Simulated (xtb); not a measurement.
C2H3O2 (SMILES [CH2]OC=O), doublet, geometry from GFN2-xTB.

xtb was given this input:
```
$ xtb mol.xyz --gfn 0 --uhf 1 --etemp 1000 --json

# file mol.xyz
7

C     -0.87928138     0.00351010     0.01564063
O     -0.81883028    -1.01132689     0.65669977
O      0.17084863     0.70015067    -0.44659388
H     -1.80259150     0.51373746    -0.28852409
C      1.41484609     0.28028668    -0.20613446
H      1.57765462    -0.61886567     0.35962889
H      2.19540180     0.89175727    -0.60898889
```

What does this run give for the total energy (a free energy at this electronic temperature), partial charges in atom order?


```
Quantity                                                                                                                Value
-----------------------------------------------------------  ----------------------------------------------------------------
total energy (a free energy at this electronic temperature)                                                       -12.3676 Eh
partial charges in atom order                                C1 0.55, O2 -0.52, O3 -0.35, H4 0.04, C5 -0.06, H6 0.18, H7 0.15
```
